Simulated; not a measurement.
Input for the program:
Input:
```yaml
crystal:
  periodic: [false, false, false]
  atoms:
    - {symbol: N, position_ang: [-0.00000000, -0.00000000, -0.43539476]}
    - {symbol: N, position_ang: [0.00000000, 0.00000000, 0.64482984]}
    - {symbol: H, position_ang: [-0.00000000, -0.00000000, -1.46604558]}
basis:
  gaussian:
    orbitals: cc-pVDZ
total_charge: 1
magnetization: {spin_polarized: false}
correlation: {method: mp2}
```

**Question.** What number of basis functions does MP2/cc-pVDZ give?

**Answer.** 33

**Question.** Estimate the total energy that MP2/cc-pVDZ returns for this input.

**Answer.** -109.4569 Eh

**Question.** What is the computed MP2 correlation energy (MP2/cc-pVDZ)?

**Answer.** -0.3088 Eh
